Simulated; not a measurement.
# Nudged elastic band run: Cl₂F₂H₂Zr

Input:

```yaml
crystal:
  periodic: [false, false, false]
  atoms:
    - { symbol: Zr, position_ang: [-0.09595, -0.031699, 0.132418] }
    - { symbol: Cl, position_ang: [-0.331633, -0.358507, 2.453985] }
    - { symbol: F, position_ang: [1.701067, -0.020103, -0.46731] }
    - { symbol: Cl, position_ang: [-1.377275, 1.726466, -0.759603] }
    - { symbol: F, position_ang: [-0.809606, -1.592235, -0.647354] }
    - { symbol: H, position_ang: [1.114526, 2.227062, 0.849118] }
    - { symbol: H, position_ang: [1.02147, 1.919816, 1.539245] }
basis:
  gaussian: { orbitals: def2-SVP }
hamiltonian:
  xc: r2scan
  dispersion: d4
neb:
  order_check: false
  images: 7
  f_tol: 0.03
  max_iterations: 60
  final_atoms:
    - { symbol: Zr, position_ang: [0.0563492, -0.54295275, -0.2538219] }
    - { symbol: Cl, position_ang: [0.71801411, -0.45722335, 1.99323523] }
    - { symbol: F, position_ang: [1.38966804, -1.41887573, -1.26622326] }
    - { symbol: Cl, position_ang: [-0.28855341, 1.60810142, -1.11819391] }
    - { symbol: F, position_ang: [-1.54267685, -1.53900552, -0.39780639] }
    - { symbol: H, position_ang: [0.34529952, 3.32811439, 1.7776198] }
    - { symbol: H, position_ang: [0.54449839, 2.89264153, 2.36568942] }
  initial_path:
    images:
      - { positions_ang: [[-0.09595, -0.031699, 0.132418], [-0.331633, -0.358507, 2.453985], [1.701067, -0.020103, -0.46731], [-1.377275, 1.726466, -0.759603], [-0.809606, -1.592235, -0.647354], [1.114526, 2.227062, 0.849118], [1.02147, 1.919816, 1.539245]] }
      - { positions_ang: [[-0.06833735, -0.0239633, 0.09818523], [-0.25302411, -0.27258264, 2.55680812], [1.74792242, -0.00640417, -0.51122965], [-1.33257503, 1.80455953, -0.78149831], [-0.82786782, -1.60144164, -0.65595161], [1.03099391, 2.14127944, 0.80961985], [0.92548698, 1.82935277, 1.58456538]] }
      - { positions_ang: [[-0.0407247, -0.01622759, 0.06395246], [-0.17441523, -0.18665827, 2.65963123], [1.79477784, 0.00729466, -0.5551493], [-1.28787505, 1.88265307, -0.80339363], [-0.84612963, -1.61064827, -0.66454923], [0.94746181, 2.05549688, 0.77012169], [0.82950396, 1.73888953, 1.62988576]] }
      - { positions_ang: [[-0.01311205, -0.00849189, 0.0297197], [-0.09580634, -0.10073391, 2.76245435], [1.84163326, 0.02099349, -0.59906895], [-1.24317508, 1.9607466, -0.82528894], [-0.86439145, -1.61985491, -0.67314684], [0.86392972, 1.96971432, 0.73062354], [0.73352093, 1.6484263, 1.67520615]] }
      - { positions_ang: [[0.0145006, -0.00075619, -0.00451307], [-0.01719746, -0.01480955, 2.86527747], [1.88848868, 0.03469232, -0.6429886], [-1.1984751, 2.03884014, -0.84718426], [-0.88265326, -1.62906154, -0.68174445], [0.78039763, 1.88393176, 0.69112538], [0.63753791, 1.55796306, 1.72052653]] }
      - { positions_ang: [[0.02496275, -0.13630533, -0.06684028], [0.16660543, -0.125413, 2.64726691], [1.76378352, -0.32869969, -0.79879727], [-0.97099468, 1.93115546, -0.91493667], [-1.04765916, -1.60654754, -0.61075994], [0.6716231, 2.24497742, 0.96274899], [0.61427803, 1.89163268, 1.88181725]] }
      - { positions_ang: [[0.0354249, -0.27185447, -0.12916748], [0.35040832, -0.23601645, 2.42925635], [1.63907836, -0.6920917, -0.95460593], [-0.74351426, 1.82347078, -0.98268908], [-1.21266505, -1.58403353, -0.53977542], [0.56284857, 2.60602307, 1.23437259], [0.59101815, 2.2253023, 2.04310798]] }
      - { positions_ang: [[0.04588705, -0.40740361, -0.19149469], [0.53421122, -0.3466199, 2.21124579], [1.5143732, -1.05548372, -1.11041459], [-0.51603383, 1.7157861, -1.05044149], [-1.37767095, -1.56151952, -0.46879091], [0.45407405, 2.96706873, 1.5059962], [0.56775827, 2.55897192, 2.2043987]] }
      - { positions_ang: [[0.0563492, -0.54295275, -0.2538219], [0.71801411, -0.45722335, 1.99323523], [1.38966804, -1.41887573, -1.26622326], [-0.28855341, 1.60810142, -1.11819391], [-1.54267685, -1.53900552, -0.39780639], [0.34529952, 3.32811439, 1.7776198], [0.54449839, 2.89264153, 2.36568942]] }
```

Command:

```bash
$ dft run input.yaml --threads 4 --pin off --max-ram 5120MiB --backend cpu --events-out ev --progress --plain --runs-dir out
```

Output, in part (warnings, iteration lines, the closing report on the highest movable image, with atoms numbered from 0):

```
NEB end point (image 0): max|allowed force component| = 2.222e-2 eV/Å (the criterion of neb.relax_end_points is 1.000e-2)
NEB end point (image 8): max|allowed force component| = 7.885e-3 eV/Å (the criterion of neb.relax_end_points is 1.000e-2)
NEB iter   1: max|band force component| = 4.135e0 eV/Å  barrier→ = 2.5113 eV  barrier← = 2.4539 eV  Δτ_max = 0.2000 Å  (266 SCF iters)
NEB iter   2: max|band force component| = 3.239e0 eV/Å  barrier→ = 1.4872 eV  barrier← = 1.4297 eV  Δτ_max = 0.1000 Å  (264 SCF iters)
NEB iter   3: max|band force component| = 2.267e0 eV/Å  barrier→ = 0.9585 eV  barrier← = 0.9011 eV  Δτ_max = 0.1984 Å  (230 SCF iters)
NEB iter   4: max|band force component| = 1.651e0 eV/Å  barrier→ = 0.3589 eV  barrier← = 0.3014 eV  Δτ_max = 0.1999 Å  (233 SCF iters)
NEB iter   5: max|band force component| = 1.092e0 eV/Å  barrier→ = 0.3327 eV  barrier← = 0.2753 eV  Δτ_max = 0.1990 Å  (225 SCF iters)
NEB iter   6: max|band force component| = 1.965e0 eV/Å  barrier→ = 0.4305 eV  barrier← = 0.3731 eV  Δτ_max = 0.1994 Å  (235 SCF iters)
NEB iter   7: max|band force component| = 1.521e0 eV/Å  barrier→ = 0.3274 eV  barrier← = 0.2699 eV  Δτ_max = 0.2000 Å  (224 SCF iters)
NEB iter   8: max|band force component| = 9.785e-1 eV/Å  barrier→ = 0.2316 eV  barrier← = 0.1742 eV  Δτ_max = 0.2000 Å  (224 SCF iters)
NEB iter   9: max|band force component| = 5.612e-1 eV/Å  barrier→ = 0.1246 eV  barrier← = 0.0672 eV  Δτ_max = 0.2000 Å  (234 SCF iters)
NEB iter  10: max|band force component| = 2.620e-1 eV/Å  barrier→ = 0.0784 eV  barrier← = 0.0210 eV  CI = image 4  Δτ_max = 0.2000 Å  (232 SCF iters)
NEB iter  11: max|band force component| = 2.917e-1 eV/Å  barrier→ = 0.0628 eV  barrier← = 0.0054 eV  CI = image 4  Δτ_max = 0.2000 Å  (222 SCF iters)
NEB iter  12: max|band force component| = 3.246e-1 eV/Å  barrier→ = 0.0624 eV  barrier← = 0.0050 eV  CI = image 4  Δτ_max = 0.2000 Å  (217 SCF iters)
NEB iter  13: max|band force component| = 1.560e-1 eV/Å  barrier→ = 0.0633 eV  barrier← = 0.0059 eV  CI = image 4  Δτ_max = 0.1859 Å  (216 SCF iters)
NEB iter  14: max|band force component| = 1.630e-1 eV/Å  barrier→ = 0.0576 eV  barrier← = 0.0001 eV  CI = image 7  Δτ_max = 0.1271 Å  (218 SCF iters)
NEB iter  15: max|band force component| = 6.499e-2 eV/Å  barrier→ = 0.0573 eV  barrier← = -0.0001 eV  CI = image 7  Δτ_max = 0.0726 Å  (217 SCF iters)
NEB iter  16: max|band force component| = 1.063e-1 eV/Å  barrier→ = 0.0572 eV  barrier← = -0.0002 eV  CI = image 7  Δτ_max = 0.0327 Å  (221 SCF iters)
NEB iter  17: max|band force component| = 3.396e-2 eV/Å  barrier→ = 0.0572 eV  barrier← = -0.0002 eV  CI = image 7  Δτ_max = 0.0093 Å  (218 SCF iters)
NEB iter  18: max|band force component| = 1.106e-2 eV/Å  barrier→ = 0.0572 eV  barrier← = -0.0002 eV  CI = image 7  Δτ_max = 0.0000 Å  (398 SCF iters)
Total energy: -31785.33810797 eV, -1168.0896305919 hartree
Atom 0 at     0.026365    -0.543381    -0.244264 Å, force    -0.000376     0.005309     0.000718 eV/Å
Atom 1 at     0.519109    -0.492981     2.046292 Å, force    -0.000669    -0.000777    -0.000751 eV/Å
Atom 2 at     1.511622    -1.228450    -1.189866 Å, force     0.002046    -0.000880    -0.000522 eV/Å
Atom 3 at    -0.487710     1.596551    -1.050069 Å, force    -0.000288    -0.001747     0.000780 eV/Å
Atom 4 at    -1.443168    -1.692583    -0.543041 Å, force    -0.001471    -0.002198    -0.000142 eV/Å
Atom 5 at     0.443499     3.311236     1.733167 Å, force     0.000636     0.000529    -0.000808 eV/Å
Atom 6 at     0.652884     2.920406     2.348279 Å, force     0.000122    -0.000236     0.000726 eV/Å
Dipole moment:     0.000930    -0.026410    -0.017227 e Å
```

The run converged. The highest image is an end point: on this band no image between the ends rises above it.

Final band:

```
image  path coordinate (Å)  energy (kJ/mol)
    0                 0.00              0.0
    1                 0.49              1.5
    2                 0.98              2.9
    3                 1.47              4.0
    4                 1.96              4.7
    5                 2.45              5.2
    6                 2.94              5.4
    7                 3.43              5.5
    8                 3.90              5.5
```

Time of the run: 4.9 min on 4 threads of AMD EPYC 7R32 (Zen 2), with other jobs on the host, peak memory 0.23 GiB.
